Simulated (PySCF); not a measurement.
Species: C8H7N.
Structure used (GFN2-xTB), in Å, numbered top down from 1:
```
atom  x, y, z in Å
C1    -2.1515    2.3836    0.0548
C2    -1.1774    1.6861   -0.0205
C3    -0.0386    0.8417   -0.1038
N4     1.1234    1.4261   -0.3783
C5     2.2022    0.6738   -0.4644
C6     2.1857   -0.7008   -0.2822
C7     0.9731   -1.3092    0.0045
C8    -0.1778   -0.5422    0.1010
C9    -1.5125   -1.1417    0.4065
H10   -2.9958    3.0039    0.1182
H11    3.1193    1.2022   -0.6902
H12    3.0928   -1.2798   -0.3621
H13    0.9200   -2.3791    0.1541
H14   -1.9232   -0.7074    1.3175
H15   -2.2142   -0.9295   -0.3995
H16   -1.4332   -2.2189    0.5331
```

NICS is the negative of the GIAO shielding at a point without a nucleus: at the ring centre (0) and 1 Å above and below it (1); zz is the component along the ring normal. Level: GIAO PBE0/pcSseg-1 (PySCF, non-relativistic, gas phase) on the GFN2-xTB geometry, one conformer.

Ring bond lengths (Å), with Mayer bond orders in brackets: C3–N4 1.329 (1.53), N4–C5 1.318 (1.50), C5–C6 1.387 (1.39), C6–C7 1.387 (1.42), C7–C8 1.386 (1.44), C8–C3 1.406 (1.25).

Task: Give the NICS values of each ring in ppm.

Result: 
| ring | type | NICS(0) | NICS(1), two faces | NICS(1)zz, two faces | rms pucker (Å) | centre to ring atoms, mean (Å) |
| --- | --- | --- | --- | --- | --- | --- |
| C3–N4–C5–C6–C7–C8 | 6-membered ring with N; formal bonds all aromatic | -7.3 | -11.0 / -11.0 | -26.8 / -26.8 | 0.00 | 1.37 |

Task: What do they say, and how far can they be read as aromaticity?

Result: 
- C3–N4–C5–C6–C7–C8: mean NICS(1)zz -26.8 ppm, shielded, aromatic by this magnetic criterion (flat ring, no four-coordinate atom).

Task: How equal are the bonds by HOMA? HOMA = 1 − mean of α(R − Ropt)² over the ring bonds, with Krygowski's 1993 parameters (CC: Ropt 1.388 Å, α 257.7 Å⁻²; CN: Ropt 1.334 Å, α 93.52 Å⁻²).

Result: 
- C3–N4–C5–C6–C7–C8: HOMA 0.98; the largest term is that of C8–C3, α(R − Ropt)² = 0.08. The geometric and the magnetic index point the same way.

Task: At the second NICS(1) probe listed for ring C3–N4–C5–C6–C7–C8, 1 Å off the ring, how large is the induced field along the normal in 1 T applied along it?

Result: NICSzz × B0 = -26.8 ppm × 1 T = -27 μT, against the applied field.

Task: What are the shieldings of the ring atoms and their hydrogens in the same run (means over atoms taken as equivalent)?

Result: 
```json
{"atoms": "C3", "environment": "substituted aromatic carbon", "σ isotropic (ppm)": "39.9", "principal values of the symmetric part, first atom (ppm)": "-63.0, 44.9, 137.7"}
{"atoms": "N4", "environment": "pyridine-type nitrogen", "σ isotropic (ppm)": "-98.5", "principal values of the symmetric part, first atom (ppm)": "-418.8, -173.3, 296.5"}
{"atoms": "C5", "environment": "aromatic CH next to a ring nitrogen", "σ isotropic (ppm)": "34.2", "principal values of the symmetric part, first atom (ppm)": "-72.8, 27.1, 148.1"}
{"atoms": "C6", "environment": "aromatic CH carbon", "σ isotropic (ppm)": "59.1", "principal values of the symmetric part, first atom (ppm)": "-51.3, 52.7, 175.7"}
{"atoms": "C7", "environment": "aromatic CH carbon", "σ isotropic (ppm)": "45.2", "principal values of the symmetric part, first atom (ppm)": "-64.0, 34.4, 165.1"}
{"atoms": "C8", "environment": "substituted aromatic carbon", "σ isotropic (ppm)": "43.0", "principal values of the symmetric part, first atom (ppm)": "-62.3, 13.9, 177.5"}
{"atoms": "H11", "environment": "aromatic hydrogen", "σ isotropic (ppm)": "22.92", "principal values of the symmetric part, first atom (ppm)": "18.8, 23.5, 26.4"}
{"atoms": "H12", "environment": "aromatic hydrogen", "σ isotropic (ppm)": "24.43", "principal values of the symmetric part, first atom (ppm)": "21.8, 23.9, 27.5"}
{"atoms": "H13", "environment": "aromatic hydrogen", "σ isotropic (ppm)": "23.97", "principal values of the symmetric part, first atom (ppm)": "20.4, 23.1, 28.4"}
```

Run time: the PBE0/pcSseg-1 NMR shielding run behind this (16 atoms in its input) took 25 s of wall time on one thread of Arm Neoverse V2, with a peak memory of 0.84 GiB. The host was shared with other jobs.
